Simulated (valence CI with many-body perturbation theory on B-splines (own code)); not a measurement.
## Sensitivity of CI+MBPT for Ce17+

Calculated by configuration interaction combined with many-body perturbation theory (CI+MBPT): five valence electrons over a frozen Dirac-Fock core [Kr], radial functions for each j: 6 s, 6 p, 5 d, 5 f, 1 g, with the one-electron correlation potential Σ1 (screened to all orders), the two-electron term Σ2, the three-electron term Σ3, Breit, model QED; selected single and double excitations, second order for the rest, scaled by the run's own slope (own B-spline code, finite nucleus).

No measured spectrum was set against this ion. As an estimate, terms of the open shell hold to 2 to 4 % of their energy, and close levels can change places. Among the levels kept, up to 380 cm⁻¹ of a level comes from second order outside the variational space, and about a tenth of that is noise between levels of different J, which matters for small intervals. Only levels of the ground parity were solved; by the run's estimate the other parity begins above the list, which can be wrong where configurations are misplaced.

The reference run has the lowest level (4d3/2^3 4d5/2^2) J=5/2 [a] and an ionisation energy of 472.757 eV. Its largest variational space holds 9963 state functions.

Levels are named by their leading jj configuration (3d3/2^4 stands for four electrons in 3d with j = 3/2), which in mixed levels can hold well under half, so a name can repeat and another be missing. Letters in brackets count levels of one name in rising energy.

Changed runs:
A. size limit of the variational space 10000 → 3000; second order for the rest on → off
B. size limit of the variational space 10000 → 6000; selection threshold (hartree) 2e-08 → 1e-06
C. factor on the speed of light 1 → 100; QED terms on → off; scale of Σ2 1 → 0.5
D. correlating orbitals by l 3 3 3 3 1 → 0 0 0 0 0 (bad on purpose)

Excitation energies of the reference run in cm⁻¹, and shifts in cm⁻¹:

```
                      Level  Reference       A       B       C       D
      (4d3/2^4 4d5/2) J=5/2      35404    +782    +253  +19376   +1755
(4d3/2^3 4d5/2^2) J=7/2 [a]      50668    +730    +289   +4109   +1716
    (4d3/2^3 4d5/2^2) J=3/2      53005    +275    -212           +1827
   (4d3/2^3 4d5/2^2) J=11/2      53893    +292    -218    +391   +1590
(4d3/2^3 4d5/2^2) J=5/2 [b]      56658    +651    +242           +1593
    (4d3/2^3 4d5/2^2) J=9/2      57269    +696    +296   -3001   +1630
    (4d3/2^3 4d5/2^2) J=1/2      62356    -248    -230     -94   +1833
(4d3/2^2 4d5/2^3) J=7/2 [a]      70596    +698    +266   -5665   +1961
(4d3/2^3 4d5/2^2) J=5/2 [c]      74845    +861    +254           +2192
   (4d3/2^2 4d5/2^3) J=11/2      81302    +502    -218   -1837   +1849
(4d3/2^3 4d5/2^2) J=7/2 [b]      82167    +981    +333           +2541
    (4d3/2^2 4d5/2^3) J=1/2      83420    -236    -230  -18894   +1902
     Ionisation energy (eV)    472.757  -0.137  -0.030  +5.176  +0.090
```

A blank means that the level has no clear partner in that run.

Run times: 5 timed runs behind this needed 34 to 77 s of wall time each (median 51 s), on one thread of Arm Neoverse V2. The hosts were shared, so the times are rough.
